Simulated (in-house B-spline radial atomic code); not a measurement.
Orbital energies and mean radii along the 61-electron series, configuration [Kr] 4d10 4f14 5s1. The effective charge is n√(-2ε), a non-relativistic measure. Computed with a B-spline radial code for spherical atoms: Dirac-Hartree-Fock, average of the configuration, finite nuclei.

For ions that NIST doesn't list, the configuration is carried over from the isoelectronic series.

```json
{"ion": "Db44+", "Z": "105", "energy of 4d3/2 (Eh)": "-105.02", "mean radius of 4d3/2 (bohr)": "0.27802", "energy of 4f5/2 (Eh)": "-85.407", "mean radius of 4f5/2 (bohr)": "0.26596", "effective charge of 4d3/2": "57.972"}
{"ion": "Sg45+", "Z": "106", "energy of 4d3/2 (Eh)": "?", "mean radius of 4d3/2 (bohr)": "?", "energy of 4f5/2 (Eh)": "?", "mean radius of 4f5/2 (bohr)": "?", "effective charge of 4d3/2": "?"}
{"ion": "Bh46+", "Z": "107", "energy of 4d3/2 (Eh)": "-112.88", "mean radius of 4d3/2 (bohr)": "0.26996", "energy of 4f5/2 (Eh)": "-92.374", "mean radius of 4f5/2 (bohr)": "0.2577", "effective charge of 4d3/2": "60.101"}
{"ion": "Hs47+", "Z": "108", "energy of 4d3/2 (Eh)": "?", "mean radius of 4d3/2 (bohr)": "?", "energy of 4f5/2 (Eh)": "?", "mean radius of 4f5/2 (bohr)": "?", "effective charge of 4d3/2": "?"}
{"ion": "Mt48+", "Z": "109", "energy of 4d3/2 (Eh)": "-121.02", "mean radius of 4d3/2 (bohr)": "0.26231", "energy of 4f5/2 (Eh)": "-99.597", "mean radius of 4f5/2 (bohr)": "0.24995", "effective charge of 4d3/2": "62.23"}
{"ion": "Ds49+", "Z": "110", "energy of 4d3/2 (Eh)": "-125.2", "mean radius of 4d3/2 (bohr)": "0.25863", "energy of 4f5/2 (Eh)": "-103.3", "mean radius of 4f5/2 (bohr)": "0.24625", "effective charge of 4d3/2": "63.295"}
{"ion": "Rg50+", "Z": "111", "energy of 4d3/2 (Eh)": "?", "mean radius of 4d3/2 (bohr)": "?", "energy of 4f5/2 (Eh)": "?", "mean radius of 4f5/2 (bohr)": "?", "effective charge of 4d3/2": "?"}
{"ion": "Cn51+", "Z": "112", "energy of 4d3/2 (Eh)": "-133.76", "mean radius of 4d3/2 (bohr)": "0.25155", "energy of 4f5/2 (Eh)": "-110.91", "mean radius of 4f5/2 (bohr)": "0.23917", "effective charge of 4d3/2": "65.425"}
{"ion": "Fl53+", "Z": "114", "energy of 4d3/2 (Eh)": "-142.62", "mean radius of 4d3/2 (bohr)": "0.24481", "energy of 4f5/2 (Eh)": "-118.78", "mean radius of 4f5/2 (bohr)": "0.23249", "effective charge of 4d3/2": "67.557"}
{"ion": "Mc54+", "Z": "115", "energy of 4d3/2 (Eh)": "-147.16", "mean radius of 4d3/2 (bohr)": "0.24156", "energy of 4f5/2 (Eh)": "-122.8", "mean radius of 4f5/2 (bohr)": "0.22929", "effective charge of 4d3/2": "68.623"}
{"ion": "Lv55+", "Z": "116", "energy of 4d3/2 (Eh)": "-151.77", "mean radius of 4d3/2 (bohr)": "0.23839", "energy of 4f5/2 (Eh)": "-126.89", "mean radius of 4f5/2 (bohr)": "0.22618", "effective charge of 4d3/2": "69.689"}
{"ion": "Ts56+", "Z": "117", "energy of 4d3/2 (Eh)": "-156.45", "mean radius of 4d3/2 (bohr)": "0.23529", "energy of 4f5/2 (Eh)": "-131.05", "mean radius of 4f5/2 (bohr)": "0.22315", "effective charge of 4d3/2": "70.756"}
{"ion": "Og57+", "Z": "118", "energy of 4d3/2 (Eh)": "-161.21", "mean radius of 4d3/2 (bohr)": "0.23227", "energy of 4f5/2 (Eh)": "-135.27", "mean radius of 4f5/2 (bohr)": "0.2202", "effective charge of 4d3/2": "71.824"}
```

**Question.** Fill in the row of Sg45+.

**Answer.** energy of 4d3/2 (Eh): -108.92; mean radius of 4d3/2 (bohr): 0.27393; energy of 4f5/2 (Eh): -88.858; mean radius of 4f5/2 (bohr): 0.26177; effective charge of 4d3/2: 59.037.

**Question.** Fill in the row of Hs47+.

**Answer.** energy of 4d3/2 (Eh): -116.91; mean radius of 4d3/2 (bohr): 0.26608; energy of 4f5/2 (Eh): -95.953; mean radius of 4f5/2 (bohr): 0.25377; effective charge of 4d3/2: 61.165.

**Question.** Fill in the row of Rg50+.

**Answer.** energy of 4d3/2 (Eh): -129.44; mean radius of 4d3/2 (bohr): 0.25505; energy of 4f5/2 (Eh): -107.08; mean radius of 4f5/2 (bohr): 0.24266; effective charge of 4d3/2: 64.36.

**Question.** How does the screening of 4d3/2 change?

**Answer.** Z less the effective charge goes from 47.03 at Z = 105 to 46.18 at Z = 118.

Run times: 13 timed runs behind this took 0.65 to 1.4 s of wall time each (median 0.89 s), on one thread (processor not recorded).
